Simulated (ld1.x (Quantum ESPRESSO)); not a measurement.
## PBEsol PAW dataset for neptunium (Np), scalar-relativistic all-electron reference.

Np (Z = 93), PAW, made with ld1.x (Quantum ESPRESSO) 7.5 (PBEsol, scalar-relativistic). Core [Rn], reference 5f4 6d2 7s1 7p0. Waves: 7s (bound): rcut 3.10, rcutus 3.90 bohr; 7s channel at 0.6 Ry: rcut 3.10, rcutus 3.90 bohr; 7p (bound, empty): rcut 2.50, rcutus 3.20 bohr; 7p channel at 0.35 Ry: rcut 2.50, rcutus 3.20 bohr; 6d (bound): rcut 2.05, rcutus 2.85 bohr; 6d channel at 4.9 Ry: rcut 2.05, rcutus 2.85 bohr; 5f (bound): rcut 1.10, rcutus 1.20 bohr; 5f channel at 0.1 Ry: rcut 1.10, rcutus 1.20 bohr. Local part: all-electron potential smoothed inside 3.05 bohr (lloc = -1). Core correction: Bessel-smoothed model core, default radius (core density twice the valence density). Augmentation charge: BG, radius 1.05 bohr.

All-electron outer shells of the reference configuration (PBEsol, scalar-relativistic, ld1.x):

```json
{"shell": "6s", "level (eV)": "-49.16", "outermost node (bohr)": "0.76", "outermost maximum (bohr)": "1.32"}
{"shell": "6p", "level (eV)": "-23.23", "outermost node (bohr)": "0.87", "outermost maximum (bohr)": "1.58"}
{"shell": "7s", "level (eV)": "-4.02", "outermost node (bohr)": "1.71", "outermost maximum (bohr)": "3.46"}
{"shell": "5f", "level (eV)": "-3.49", "outermost node (bohr)": "0.43", "outermost maximum (bohr)": "1.02"}
{"shell": "6d", "level (eV)": "-1.84", "outermost node (bohr)": "1.05", "outermost maximum (bohr)": "2.41"}
{"shell": "7p", "level (eV)": "-1.00", "outermost node (bohr)": "2.19", "outermost maximum (bohr)": "5.04"}
```

Task: Does this generation succeed?

Result: No. ld1.x (Quantum ESPRESSO) 7.5 stopped with "new_paw_hamiltonian: negative rho": the spherical valence density built from the smooth waves and the augmentation charge turned negative at some radius.

The run behind this lasted 0.39 s of wall time on one thread (processor not recorded).
